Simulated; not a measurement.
nido-2-CB5H9 (Me for H, site c on C) (C₂H₁₁B₅), relaxed as a singlet with RKS PBE-D4/def2-SVP, starting from the GFN2-xTB geometry. Force threshold 0.02 eV/Å.

Another isomer (singlet) lies 0.32 eV lower at PBE0-D4/def2-TZVP; other spin states weren't run for this one.

Start:

```
atom   x (Å)   y (Å)   z (Å)
  B1   1.063  -0.462  -0.653
  B2  -0.882  -0.932   1.348
  B3   0.806  -1.481   0.788
  B4   0.367   0.203   0.911
  B5  -1.290   0.302   0.126
  C6  -0.102   0.498  -0.795
  C7   0.044   1.769  -1.601
  H8  -0.337   1.603  -2.611
  H9   1.086   2.073  -1.687
 H10  -0.523   2.590  -1.165
 H11   2.107  -0.336  -1.174
 H12  -1.400  -1.061   2.395
 H13   1.644  -2.047   1.387
 H14   0.856   1.049   1.557
 H15  -2.182   1.055   0.246
 H16   0.793  -1.769  -0.477
 H17  -0.332  -2.099   1.051
 H18  -1.718  -0.954   0.354
```

**Question.** Estimate the energy that the relaxation releases and the steps that it takes.

**Answer.** 5.2 kcal/mol, in 5 steps; 7.5 s on 4 threads of Arm Neoverse V1 on a shared host. No frequencies were taken in this run, so the end may be a saddle point.

**Question.** Does the start keep its bonding and symmetry?

**Answer.** By distances, no bond broke or formed. The bond that changes most is B2–B3, from 1.86 to 1.82 Å (atoms count from 1). Point group Cs at the start, Cs at the end, both within 0.05 Å.

**Question.** Predict the relaxed structure.

**Answer.** 
```xyz
18

B     1.0665   -0.4609   -0.6469
B    -0.8493   -0.9079    1.3463
B     0.7979   -1.4420    0.8012
B     0.3655    0.2560    0.8538
B    -1.2883    0.3026    0.1322
C    -0.1080    0.4998   -0.8159
C     0.0456    1.7798   -1.6064
H    -0.3442    1.6140   -2.6330
H     1.1040    2.0921   -1.7093
H    -0.5327    2.6200   -1.1728
H     2.1705   -0.4046   -1.1374
H    -1.3775   -1.0881    2.4155
H     1.6258   -2.0619    1.4216
H     0.8723    1.0710    1.5867
H    -2.2393    1.0253    0.3218
H     0.7502   -1.7864   -0.4854
H    -0.3554   -2.1178    1.0013
H    -1.7035   -0.9909    0.3266
```
Bond lengths: 7 × B–B 1.75 to 1.82 Å; 3 × B–C 1.53 to 1.75 Å; 1 × C–C 1.51 Å; 11 × B–H 1.21 to 1.37 Å; 3 × C–H 1.11 Å.
